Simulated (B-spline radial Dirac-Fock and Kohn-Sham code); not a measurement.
**Photoelectron lines of Rn⁶⁺ at 3660 eV**

System: the Rn⁶⁺ ion, configuration [Xe] 4f14 5d10 6s2.

Calculated with an atomic code on a B-spline grid, using Dirac-Hartree-Slater photoionisation with all multipoles and Dirac-Fock thresholds. The asymmetry parameter β is from the dipole term alone. Kinetic energies are from the vacuum level.

```
subshell  electrons  binding (eV)  kinetic (eV)  σ (kb)     β
   3p3/2          4        3617.7         42.27    85.4  0.35
   3d3/2          4        3095.7         564.3     148  0.71
   3d5/2          6        2967.7         692.3       ?     ?
      4s          2        1179.2        2480.8    8.09  1.84
   4p1/2          2        1035.3        2624.7    10.2  1.66
   4p3/2          4         878.0        2782.0    23.1  1.65
   4d3/2          4         645.6        3014.4    24.3  1.37
   4d5/2          6         616.3        3043.7    33.4  1.36
   4f5/2          6         310.5        3349.5    10.4  1.04
   4f7/2          8         303.7        3356.3    12.9  1.02
      5s          2         295.2        3364.8    2.07  1.86
   5p1/2          2         240.9        3419.1    2.34  1.72
   5p3/2          4         208.2        3451.8    4.97  1.71
   5d3/2          4         127.1        3532.9    3.82  1.43
   5d5/2          6         122.6        3537.4    5.20  1.39
      6s          2         88.23        3571.8   0.452  1.86
```

Q: What are σ and β for 3d5/2?

A: σ = 205 kb, the largest of all subshells and 35 % of the total, and β = 0.90.
